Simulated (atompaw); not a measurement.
**bismuth: PAW (atompaw) pseudisation with LDA (PW92), scalar-relativistic reference atom.**

bismuth (Bi), PAW, made with atompaw 4.2.0.5 (LDA (PW92), scalar-relativistic). Core [Kr] 4d10 4f14, reference 5s2 5p6 5d10 6s2 6p2.75 (charge +0.25). Waves: 5s (bound): rc 1.20 bohr; 6s (bound): rc 1.35 bohr; 5p (bound): rc 1.15 bohr; 6p (bound): rc 1.35 bohr; 5d (bound): rc 1.35 bohr; 5d channel at -0.05 Ry: rc 1.35 bohr; 5f channel at 0.05 Ry: rc 1.10 bohr; 5f channel at 0.95 Ry: rc 1.35 bohr. Local part: troulliermartins scheme with l = 4 at 0 Ry, radius 0.95 bohr. Core correction: smooth core density matched at 0.70 bohr. Augmentation charge: besselshape compensation charge, radius 1.05 bohr; PAW radius 1.35 bohr; waves and projectors: custom polynom vanderbiltortho.

All-electron outer shells of the reference configuration (LDA (PW92), scalar-relativistic, ld1.x):

| shell | level (eV) | outermost node (bohr) | outermost maximum (bohr) |
| --- | --- | --- | --- |
| 4d | -431.80 | 0.19 | 0.38 |
| 5s | -159.93 | 0.44 | 0.77 |
| 4f | -154.85 | – | 0.34 |
| 5p | -97.87 | 0.48 | 0.86 |
| 5d | -29.09 | 0.51 | 1.03 |
| 6s | -16.57 | 0.98 | 1.86 |
| 6p | -6.40 | 1.14 | 2.41 |

Problem. Does the generator finish with these settings?

Solution. Yes, a potential is produced.

Problem. Estimate the cutoffs (Ry, on a coarse ladder) from which the occupation-weighted sum of valence levels, in a spherical-Bessel basis at the reference potential, stays within 10 and 1 mRy of its value at 400 Ry.

Solution. 80 Ry and 120 Ry.

Problem. Does the potential have ghost states?

Solution. Ghost state, extra bound levels that the all-electron valence spectrum of the same l lacks: s at -333.9 eV. A true bound ghost makes a file unfit for plane-wave use. The logarithmic derivative shows an extra or strongly shifted pseudo pole above the reference energy (f near 1.34 Ry).

Problem. Is the overlap operator S = 1 + Σ q|β⟩⟨β| positive definite (Bessel basis up to 400 Ry)?

Solution. Yes: its lowest eigenvalue is 0.15 (s channel).

Time and hardware: the atompaw run behind this took 17 s (wall time) on one thread (processor not recorded).
